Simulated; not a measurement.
The numbers below are computed, except where a source is named.
The mercury ion Hg4+, 76 electrons, occupied as [Xe] 4f14 5d8.

Level of theory: scalar-relativistic Kohn-Sham, exchange-only PBE, spin-polarised, spherical densities, point nucleus; open shells are filled with parallel spins first (spin-orbit coupling, left out, can overturn this in heavy ions) (a radial shooting solver on a logarithmic mesh with Libxc functionals).

Energy parts (hartree):
total: -19613.7908
kinetic: 22030.0691
electron-nucleus: -48738.1052
Hartree: 7458.1367
exchange: -363.8914

Orbitals (lengths in bohr, moments of r in powers of bohr; r(max) is where P^2 peaks):
orbital  occ.  eigenvalue (hartree)   r(max)      <r>       <r^4>
1s down     1             -3059.013  0.01022  0.01658   3.988e-07
1s up       1             -3059.013  0.01022  0.01658   3.988e-07
2s up       1             -543.6673  0.05913  0.06991  0.00005816
2s down     1             -543.6605  0.05913  0.06991  0.00005816
2p up       3             -468.9842  0.04906  0.06328  0.00004760
2p down     3             -468.9786  0.04906  0.06328  0.00004760
3s up       1             -130.4032   0.1667   0.1806    0.002098
3s down     1             -130.4005   0.1667   0.1806    0.002098
3p up       3             -108.8324   0.1664   0.1821    0.002319
3p down     3             -108.8294   0.1664   0.1821    0.002319
3d up       5             -86.16663   0.1355   0.1650    0.001781
3d down     5             -86.16161   0.1355   0.1650    0.001781
4s up       1             -30.09196   0.3756   0.3992     0.04662
4s down     1             -30.08518   0.3756   0.3992     0.04662
4p up       3             -23.02124   0.3957   0.4255     0.06251
4p down     3             -23.01490   0.3958   0.4254     0.06248
4d up       5             -14.64140   0.4027   0.4489     0.08572
4d down     5             -14.63396   0.4027   0.4488     0.08554
5s up       1              -6.16931   0.8270   0.8981       1.175
5s down     1              -6.12166   0.8253   0.8959       1.165
4f up       7              -5.35060   0.3664   0.4824      0.1586
4f down     7              -5.34019   0.3664   0.4816      0.1566
5p up       3              -4.25410   0.9260    1.027       2.096
5p down     3              -4.19616   0.9236    1.025       2.085
5d up       5              -2.08370    1.134    1.343       6.958
5d down     3              -2.02026    1.132    1.348       7.175

The highest occupied level is 5d down at -54.974 eV. The density falls to 0.001 e/bohr^3 at r = 3.10 bohr.

Time and hardware: the calculation behind this took 0.38 s (wall time) on one thread (processor not recorded).
